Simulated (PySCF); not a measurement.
**How methods differ on the ionisation energy of Rf⁷⁶⁺**

Rf⁷⁶⁺ [Ar] 3d10 → Rf⁷⁷⁺ [Ar] 3d9 [3d3/2^4 3d5/2^5, M_J = 5/2], as a difference of total energies. Calculation: PySCF 2.14, in an uncontracted even-tempered set (15 s from 30 bohr⁻², ratio 2.8; 13 p from 39 bohr⁻², ratio 2.8; 8 d from 39 bohr⁻², ratio 2.8; 3 f from 140 bohr⁻², ratio 3); the two-component X2C-1e Hamiltonian. Correlated levels: [Ne] frozen; the 60 highest virtual spinors dropped. "Screened" scales the spin-orbit matrix elements by Boettger's factors to mimic the two-electron term; Breit and QED terms are absent.

| method | ionisation energy (eV) |
| --- | --- |
| GHF (spin-free) | 10313.7 |
| GMP2 (spin-free) | 10315.1 |
| GHF (screened spin-orbit) | 10175.7 |
| GMP2 (screened spin-orbit) | 10177.1 |

Breit and QED terms and the two-electron picture change are absent.

The spin-free rows lack the spin-orbit shift.

For comparison: 10170 ± 110 eV (theoretical estimate listed by NIST; NIST Atomic Spectra Database, ionization energies).
